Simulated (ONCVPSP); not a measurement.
# Pseudopotential generation for calcium (Ca): ONCV, LDA (Perdew-Zunger), scalar-relativistic.

ONCVPSP 4.0.1 was run on this input:

```
# ATOM AND REFERENCE CONFIGURATION
# atsym  z   nc   nv     iexc    psfile
  Ca 20.00    5    1        3      upf
#
#   n    l    f
    1    0    2.00
    2    0    2.00
    2    1    6.00
    3    0    2.00
    3    1    6.00
    4    0    2.00
#
# PSEUDOPOTENTIAL AND OPTIMIZATION
# lmax
    3
#
#   l,   rc,      ep,       ncon, nbas, qcut
    0    3.40    0.00    4    8    1.60
    1    2.60    0.09    5    8    2.50
    2    2.65    0.20    4    9    3.60
    3    2.90    0.03    3    7    3.40
#
# LOCAL POTENTIAL
# lloc, lpopt,  rc(5),   dvloc0
    1    5    2.60    0.00
#
# VANDERBILT-KLEINMAN-BYLANDER PROJECTORs
# l, nproj, debl
    0    2    1.40
    1    0    0.80
    2    2    1.40
    3    1    2.30
#
# MODEL CORE CHARGE
# icmod, fcfact, rcfact
    1    0.65    0.00
#
# LOG DERIVATIVE ANALYSIS
# epsh1, epsh2, depsh
   -2.00    5.00    0.02
#
# OUTPUT GRID
# rlmax, drl
    6.00    0.01
#
# TEST CONFIGURATIONS
# ncnf
    4
# nvcnf
#   n    l    f
    1
    4    0    1.00
#
    1
    4    0    1.50
#
    2
    4    0    1.00
    4    1    1.00
#
    2
    4    0    1.00
    3    2    1.00
#
```

Command:

```bash
oncvpsp.x < Ca.dat > Ca.out
```

Resulting log (shortened: citation, most of the input echo, consistency checks and plot data are left out):

```
ONCVPSP  (Optimized Norm-Conservinng Vanderbilt PSeudopotential)
scalar-relativistic version 4.0.1

#   n    l    f        energy (Ha)
    1    0    2.00    -1.4471966E+02
    2    0    2.00    -1.5181901E+01
    2    1    6.00    -1.2295812E+01
    3    0    2.00    -1.7207015E+00
    3    1    6.00    -1.0281442E+00
    4    0    2.00    -1.4217520E-01

Reference configufation results
  iterations    20
  all-electron total energy (Ha)   -6.78689036D+02

Begin loop to  construct optimized pseudo wave functions
and semi-local pseudopoentials for all angular momenta

   Wellstate for l =  0  n =  6
     eigenvalue =   1.2578
     asymptotic potential =   1.7578
     half-point radius =  5.7152

Calculating optimized projector #   1

 for l=   0

    Fraction of norm inside rc  0.388049
    Optimizing pswf for qcut=   1.60 a_B^-1,  ecut=   1.28 Ha
    Residual kinetic energy error=  3.08D-03 Ha

    Energy error per electron        Cutoff
         Ha          eV             Ha
         0.01000     0.27211        0.67
         0.00100     0.02721        2.90
         0.00010     0.00272       12.96
         0.00001     0.00027       15.92

Calculating optimized projector #   2

 for l=   0

    Fraction of norm inside rc  0.229494
    Optimizing pswf for qcut=   1.60 a_B^-1,  ecut=   1.28 Ha
    Residual kinetic energy error=  1.59D-01 Ha

    Energy error per electron        Cutoff
         Ha          eV             Ha
         0.01000     0.27211        4.79
         0.00100     0.02721       16.25
         0.00010     0.00272       19.80
         0.00001     0.00027       23.14

   Wellstate for l =  1  n =  4
     eigenvalue =   0.0900
     asymptotic potential =   0.5900
     half-point radius =  4.8699

Calculating optimized projector #   1

 for l=   1

    Fraction of norm inside rc  0.191316
    Optimizing pswf for qcut=   2.50 a_B^-1,  ecut=   3.13 Ha
    Residual kinetic energy error=  4.35D-02 Ha

    Energy error per electron        Cutoff
         Ha          eV             Ha
         0.01000     0.27211       17.37
         0.00100     0.02721       26.34
         0.00010     0.00272       30.11
         0.00001     0.00027       36.05

WARNING wellstate: localized bound state found for n= 3 l= 2
WARNING this state with energy -0.07834726
WARNING will be used for the first projector

   Wellstate for l =  2  n =  5
     eigenvalue =   1.3217
     asymptotic potential =   1.8217
     half-point radius =  4.7013

Calculating optimized projector #   1

 for l=   2

    Fraction of norm inside rc  0.684681
    Optimizing pswf for qcut=   3.60 a_B^-1,  ecut=   6.50 Ha
    Residual kinetic energy error=  1.41D-02 Ha

    Energy error per electron        Cutoff
         Ha          eV             Ha
         0.01000     0.27211        7.40
         0.00100     0.02721       38.00
         0.00010     0.00272       45.87
         0.00001     0.00027       64.07

Calculating optimized projector #   2

 for l=   2

    Fraction of norm inside rc  0.299033
    Optimizing pswf for qcut=   3.60 a_B^-1,  ecut=   6.50 Ha
    Residual kinetic energy error=  1.67D-01 Ha

    Energy error per electron        Cutoff
         Ha          eV             Ha
         0.01000     0.27211       23.27
         0.00100     0.02721       52.46
         0.00010     0.00272       59.44
         0.00001     0.00027       81.52

   Wellstate for l =  3  n =  4
     eigenvalue =   0.0300
     asymptotic potential =   0.5300
     half-point radius = 74.3428

Calculating optimized projector #   1

 for l=   3

    Fraction of norm inside rc  0.000010
    Optimizing pswf for qcut=   3.40 a_B^-1,  ecut=   5.77 Ha
    Residual kinetic energy error=  6.56D-05 Ha

    Energy error per electron        Cutoff
         Ha          eV             Ha
         0.01000     0.27211        0.00
         0.00100     0.02721        0.07
         0.00010     0.00272        0.42

Construct Vanderbilt / Kleinmman-Bylander projectors

B matrix Hermiticity error, ll=   0
   1   2   -3.2328E-05

  Orthonormal projector coefficients -6.1472E+00  3.9791E+00

B matrix Hermiticity error, ll=   2
   1   2   -4.1517E-05

  Orthonormal projector coefficients -5.1778E+00 -3.7476E+00

Model core correction analysis
  based on d2Exc/dn_idn_j

d2excae - all-electron derivatives

   -1.050672D-02

d2excps - pseudofunction derivatives with no core correction

   -1.598736D-02

rms 2nd derivative error    5.480636E-03

Polynomial model core charge

d2excps - pseudofunction derivatives with core correction

   -1.041336D-02

rms 2nd derivative error    9.336737E-05

Pseudoatom total energy   -0.679942

Diagnostic tests using Vanderbilt-Kleinman-Bylander pseudopotentials
  1 or more projectors used as specified by nproj input data

   l    rcore       rmatch      e in        delta e   norm test  slope test

   0   3.4005558   3.5038041  -0.1421752  -0.0000002   1.0000110   1.0000204
   0   3.4005558   3.5038041   1.2578248   0.0000090   1.0000716   1.0000716

   1   2.6135978   2.6929523   0.0900000   0.0000009   1.0000007   1.0000007

   2   2.6609254   2.7417169  -0.0783473  -0.0000020   1.0000247   1.0000060
   2   2.6609254   2.7417169   1.3216527   0.0000085   1.0000307   1.0000307

   3   2.9107333   2.9991095   0.0300000  -0.0000088   1.0000016   1.0000016

 Testing for bound ghosts
   n   l    E NL Schr. Eq   E Basis Diag.   E Cutoff

       0                       -1.026862     22.55  WARNING - GHOST(-)
   1   0       -0.142175       -0.139605     22.55

   3   2       -0.078349       -0.076232     62.56

 Testing for highly-localized positive-energy ghosts
       l    <radius>/rc     E Basis Diag.   E Cutoff

       0        0.759835       11.150379     22.55  WARNING - GHOST(+)

Test configuration 0

   n   l     f        eae           eps        diff
   1   0  2.0000 -144.71966239
   2   0  2.0000  -15.18190054
   2   1  6.0000  -12.29581184
   3   0  2.0000   -1.72070153
   3   1  6.0000   -1.02814423
   4   0  2.0000   -0.14217520   -0.14217536   -1.69D-07

    Total energies and differences
      AE_ref= -6.78689036D+02  AE_tst= -6.78689036D+02  dif=  0.00D+00
      PS_ref= -6.79942234D-01  PS_tst= -6.79942234D-01  dif=  4.44D-16
      PSP excitation error= -4.44D-16

Test configuration 1

   n   l     f        eae           eps        diff
   1   0  2.0000 -144.98081085
   2   0  2.0000  -15.44191952
   2   1  6.0000  -12.55590718
   3   0  2.0000   -1.97692044
   3   1  6.0000   -1.28308897
   4   0  1.0000   -0.33716067   -0.33802158   -8.61D-04

    Total energies and differences
      AE_ref= -6.78689036D+02  AE_tst= -6.78451533D+02  dif=  2.38D-01
      PS_ref= -6.79942234D-01  PS_tst= -4.42140721D-01  dif=  2.38D-01
      PSP excitation error= -2.99D-04

Test configuration 2

   n   l     f        eae           eps        diff
   1   0  2.0000 -144.84287319
   2   0  2.0000  -15.30467546
   2   1  6.0000  -12.41861583
   3   0  2.0000   -1.84199517
   3   1  6.0000   -1.14893574
   4   0  1.5000   -0.23642810   -0.23664972   -2.22D-04

    Total energies and differences
      AE_ref= -6.78689036D+02  AE_tst= -6.78594715D+02  dif=  9.43D-02
      PS_ref= -6.79942234D-01  PS_tst= -5.85574281D-01  dif=  9.44D-02
      PSP excitation error= -4.74D-05

Test configuration 3

   n   l     f        eae           eps        diff
   1   0  2.0000 -144.77082150
   2   0  2.0000  -15.23315840
   2   1  6.0000  -12.34695947
   3   0  2.0000   -1.77085066
   3   1  6.0000   -1.07755180
   4   0  1.0000   -0.16714640   -0.16782694   -6.81D-04
   4   1  1.0000   -0.07308544   -0.07361467   -5.29D-04

    Total energies and differences
      AE_ref= -6.78689036D+02  AE_tst= -6.78597493D+02  dif=  9.15D-02
      PS_ref= -6.79942234D-01  PS_tst= -5.88663314D-01  dif=  9.13D-02
      PSP excitation error=  2.64D-04

Test configuration 4

   n   l     f        eae           eps        diff
   1   0  2.0000 -144.63923096
   2   0  2.0000  -15.08249120
   2   1  6.0000  -12.19825704
   3   0  2.0000   -1.63327485
   3   1  6.0000   -0.94599315
   4   0  1.0000   -0.12521485   -0.12292189    2.29D-03
   3   2  1.0000   -0.03148987   -0.03259619   -1.11D-03

    Total energies and differences
      AE_ref= -6.78689036D+02  AE_tst= -6.78606668D+02  dif=  8.24D-02
      PS_ref= -6.79942234D-01  PS_tst= -6.00197065D-01  dif=  7.97D-02
      PSP excitation error=  2.62D-03
```

Note: ghosts flagged at negative energy: s at -27.9 eV; GHOST(+) flagged for s at 303.4 eV. A true bound ghost makes a file unfit for plane-wave use.

The run took about 4.8 s on one core of a shared server CPU.
